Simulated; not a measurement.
The numbers below are computed, except where a source is named.
Ts, 117 electrons, occupied as [Rn] 5f14 6d10 7s2 7p4 7d1 (a chosen configuration; the ground configuration is not known).

Level of theory: scalar-relativistic Kohn-Sham, PBE, spin-polarised, spherical densities, finite nucleus; open shells are filled with parallel spins first (spin-orbit coupling, left out, can overturn this in heavy ions); Fermi nuclear charge, rms radius 6.13 fm (estimated from 0.836 A^(1/3) + 0.57 fm) (a radial shooting solver on a logarithmic mesh with Libxc functionals).

Energy parts (eV):
| part | energy |
|---|---|
| total | -1439166.66 |
| kinetic | 1989031.43 |
| electron-nucleus | -3909993.67 |
| Hartree | 502022.86 |
| exchange-correlation | -20227.28 |

Orbitals (lengths in bohr, moments of r in powers of bohr; r(90%) holds 90 % of the orbital's charge):
orbital  occ.  eigenvalue (eV)      <r^4>   <1/r>  r(90%)      <r^2>
1s up       1        -217280.8  4.632e-08   211.7  0.0173  0.0001193
1s down     1        -217280.7  4.632e-08   211.7  0.0173  0.0001193
2s up       1        -45278.11  5.446e-06   49.91  0.0601   0.001723
2s down     1        -45278.09  5.446e-06   49.91  0.0601   0.001723
2p up       3        -32825.88  7.365e-06   33.37  0.0647   0.001900
2p down     3        -32825.86  7.365e-06   33.37  0.0647   0.001900
3s up       1        -12281.95  0.0001966   17.51   0.147    0.01134
3s down     1        -12281.94  0.0001966   17.51   0.147    0.01134
3p up       3        -8981.666  0.0003175   13.09   0.166    0.01422
3p down     3        -8981.652  0.0003175   13.09   0.166    0.01422
3d up       5        -7165.971  0.0002612   11.66   0.159    0.01228
3d down     5        -7165.958  0.0002612   11.66   0.159    0.01228
4s up       1        -3602.393   0.003645   7.609   0.303    0.05058
4s down     1        -3602.373   0.003645   7.609   0.303    0.05058
4p up       3        -2536.983   0.006332   5.985   0.348    0.06628
4p down     3        -2536.963   0.006332   5.985   0.348    0.06628
4d up       5        -1847.809   0.007743   5.322   0.367    0.07172
4d down     5        -1847.788   0.007742   5.322   0.367    0.07172
4f up       7        -1232.700   0.006835   4.944   0.358    0.06408
4f down     7        -1232.681   0.006835   4.944   0.358    0.06408
5s up       1        -989.0371    0.05085   3.621   0.582     0.1918
5s down     1        -988.9996    0.05085   3.621   0.582     0.1918
5p up       3        -630.2934    0.09753   2.891   0.685     0.2641
5p down     3        -630.2598    0.09752   2.891   0.685     0.2641
5d up       5        -374.6782     0.1620   2.477   0.780     0.3345
5d down     5        -374.6370     0.1620   2.477   0.780     0.3345
6s up       1        -210.0818     0.7789   1.695    1.15     0.7506
6s down     1        -209.9864     0.7789   1.695    1.15     0.7507
5f up       7        -144.1870     0.3244   2.067   0.930     0.4507
5f down     7        -144.1309     0.3243   2.067   0.930     0.4506
6p up       3        -107.0950      1.943   1.297    1.45      1.171
6p down     3        -107.0065      1.935   1.298    1.45      1.170
6d up       5         -35.2331      6.613  0.9610    1.97      2.066
6d down     5         -34.9624      6.387  0.9662    1.95      2.037
7s up       1         -28.6746      21.78  0.6954    2.65      3.872
7s down     1         -27.8269      20.98  0.7038    2.63      3.799
7p up       3          -9.7481      107.3  0.4627    3.96      8.312
7p down     1          -8.4106      112.6  0.4630    4.01      8.433
7d up       1          -0.7194       8374  0.1792    11.8      64.22

The highest occupied level is 7d up at -0.719 eV. The density falls to 0.001 e/bohr^3 at r = 4.88 bohr. Summed over all electrons, <r^2> = 148.3 bohr^2, which gives a Langevin (diamagnetic) susceptibility term of -117 x 10^-6 cm^3/mol. The spin density at the nucleus is -157.8 e/bohr^3 (1s -5.5, 2s 2.5, 3s 1.8, 4s 0.5, 5s 1.4, 6s -0.3, 7s -158.2). Spin moment in Bohr magnetons: 3. The electron density at the nucleus is 6.518e+07 e/bohr^3 (large components only).

Cost: the run behind this took 0.52 s on one thread (processor not recorded).
